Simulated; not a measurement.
Born–Oppenheimer molecular dynamics of BH₆O₂P (10 atoms, charge 0, multiplicity 1). It starts at the highest image of a converged band. Of that band: Neighbouring images differ by up to 2.0 eV, so the band resolves the path poorly. A vibrational analysis at the climbing image gives one clearly imaginary mode, 1534i cm⁻¹: a first-order saddle point.

Level of theory: RKS PBE0/def2-SVP.

```yaml
ensemble: NVE (velocity Verlet)
time_step: 0.5 fs
steps_asked: 200
starting_velocities_drawn_for: 100 K
seed: 4215
```

First frame:

```xyz
10
Properties=species:S:1:pos:R:3
B 0.268 0.508 0.290
H -1.018 0.725 -0.470
O 1.269 1.257 -0.293
O 0.110 0.599 1.649
H -1.131 -0.114 -1.240
P -0.305 -1.286 -0.540
H 1.364 1.145 -1.242
H 0.654 1.312 2.004
H 0.187 -2.659 -0.498
H -1.398 -1.485 0.340
```

Task: What does the run give?

Result: The run went to its last step.

```json
{"steps done": "200", "time covered": "100 fs", "mean temperature over the second half": "1727 K", "spread of the potential energy over the second half": "15.6 meV per atom", "mean potential energy of the second half above the start": "-168.3 meV per atom"}
```

The conserved energy stayed within 0.29 meV per atom of its start (net change -0.14 meV per atom), so the integration is sound. The system heated up, since it started high on the potential surface and ran downhill. A run of 0.1 ps of so small a system gives no equilibrium averages. The orbitals stay closed-shell, which can raise the energy where a bond breaks towards radicals; this wasn't checked here.

Task: What happens to the structure?

Result: The step under study would form B1–P6, H2–H5 and break B1–H2, H5–P6. These pairs go: B1–P6 2.06 → 4.65 Å, H2–H5 1.14 → 6.95 Å, B1–H2 1.51 → 1.29 Å, H5–P6 1.60 → 1.42 Å. In the last frame they stand as before the step (other bonds may differ from the relaxed reactants and products). It ends as BH3O2 + H3P. Pairs count as bonded within 1.25 times the sum of covalent radii (0.12 Å more for H–H). Another seed would give other details.

Task: How do temperature and energy run in time?

Result: 
| time (fs) | T (K) | potential energy less start (eV) | conserved less start (meV/atom) |
| --- | --- | --- | --- |
| 0.0 | 100 | 0.000 | 0.00 |
| 5.0 | 90 | 0.010 | 0.03 |
| 10.0 | 354 | -0.262 | 0.14 |
| 15.0 | 1314 | -1.257 | -0.07 |
| 20.0 | 1024 | -0.956 | 0.00 |
| 25.0 | 847 | -0.773 | -0.02 |
| 30.0 | 1721 | -1.678 | -0.15 |
| 35.0 | 1531 | -1.480 | 0.01 |
| 40.0 | 1277 | -1.218 | -0.05 |
| 45.0 | 1897 | -1.861 | -0.23 |
| 50.0 | 1603 | -1.554 | 0.08 |
| 55.0 | 1512 | -1.461 | -0.07 |
| 60.0 | 1728 | -1.685 | -0.15 |
| 65.0 | 1915 | -1.878 | -0.09 |
| 70.0 | 1790 | -1.749 | -0.14 |
| 75.0 | 1669 | -1.623 | -0.06 |
| 80.0 | 1608 | -1.559 | 0.07 |
| 85.0 | 2003 | -1.971 | -0.23 |
| 90.0 | 1785 | -1.743 | -0.09 |
| 95.0 | 1620 | -1.572 | 0.05 |
| 100.0 | 1972 | -1.938 | -0.14 |

The run took 9.7 min on 2 threads of Arm Neoverse N1 (shared host), peak memory 0.17 GiB.
